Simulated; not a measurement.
The numbers below are computed, except where a source is named.
Isoelectronic series with 71 electrons, each ion in its NIST ground configuration. Code: a radial shooting solver on a logarithmic mesh with Libxc functionals. Model: Dirac Kohn-Sham, BLYP, spin-unpolarised, spherical densities, finite nucleus; open shells fill j = l - 1/2 first; Fermi nuclear charge, rms radius of each element as measured or else 0.836 A^(1/3) + 0.57 fm. Total energies (hartree) and orbital eigenvalues (eV) (* marks an orbital that is empty in some or all of the ions):

ion	configuration	E (hartree)	6p1/2*	5d5/2*	5d3/2	6s1/2*
Hf+	[Xe] 4f14 5d1 6s2	-15096.3167	-7.3109	-10.2708	-10.8303	-11.7237
Ta2+	[Xe] 4f14 5d3	-15623.7282	-13.3263	-17.8106	-18.4936	-18.4773
W3+	[Xe] 4f14 5d3	-16162.5126	-22.0152	-30.4459	-31.3870	-28.4043
Re4+	[Xe] 4f14 5d3	-16712.6342	-32.0940	-45.0109	-46.2328	-39.6958
Os5+	[Xe] 4f14 5d3	-17274.1298	-43.4255	-61.2621	-62.7891	-52.2184
Ir6+	[Xe] 4f14 5d3	-17847.1787	-55.9259	-79.0586	-80.9168	-65.8943
Pt7+	[Xe] 4f14 5d3	-18431.8011	-69.5397	-98.3095	-100.5265	-80.6732
Au8+	[Xe] 4f14 5d3	-19028.1582	-84.2281	-118.9516	-121.5564	-96.5204
Hg9+	[Xe] 4f14 5d3	-19636.3302	-99.9632	-140.9388	-143.9615	-113.4111
Tl10+	[Xe] 4f14 5d3	-20256.4897	-116.7243	-164.2354	-167.7078	-131.3273
Pb11+	[Xe] 4f14 5d3	-20888.7248	-134.4962	-188.8137	-192.7688	-150.2556
Bi12+	[Xe] 4f14 5d3	-21533.2060	-153.2676	-214.6511	-219.1235	-170.1863
Po13+	[Xe] 4f14 5d3	-22190.0274	-173.0306	-241.7291	-246.7548	-191.1122
At14+	[Xe] 4f14 5d3	-22859.5290	-193.7795	-270.0323	-275.6487	-213.0303
Rn15+	[Xe] 4f14 5d3	-23541.3100	-215.5105	-299.5482	-305.7943	-235.9332

5d5/2 drops below 6s1/2 between Ta2+ and W3+. 5d3/2 drops below 6s1/2 between Hf+ and Ta2+.

Timing: 15 timed runs behind this took 0.14 to 0.18 s of wall time each (median 0.15 s), on one thread (processor not recorded).
